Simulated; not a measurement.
Q: Isoelectronic series with 9 electrons, all held in the configuration [He] 2s2 2p5, which need not be the ground one along the series. Method: scalar-relativistic Kohn-Sham, PBE, spin-unpolarised, spherical densities, finite nucleus; Fermi nuclear charge, rms radius of each element as measured or else 0.836 A^(1/3) + 0.57 fm; computed with a radial shooting solver on a logarithmic mesh with Libxc functionals. Total energies (hartree) and orbital eigenvalues (hartree) (* marks an orbital that is empty in some or all of the ions):

ion,E (hartree),3p*,3s*,2p,2s,1s
Ta64+,-10157.5454,-247.8010,-262.5388,-577.6051,-627.5085,-2694.659
Tl72+,-12803.2203,-314.7000,-336.8320,-730.9560,-806.5140,-3411.900
Bk88+,-19393.1046,-476.1994,-525.3911,-1100.343,-1270.100,-5223.140
Db96+,-23489.5319,-571.8858,-644.8620,-1318.765,-1571.607,-6368.245

Estimate the row of Ac80+.

A: E (hartree) -15860.6334; 3p* -390.6658; 3s* -423.7338; 2p -904.8321; 2s -1018.415; 1s -4247.687.

Timing: 5 timed runs behind this took 0.04 to 2.7 s of wall time each (median 0.05 s), on one thread of Arm Neoverse V2. The hosts were shared, so the times are rough.
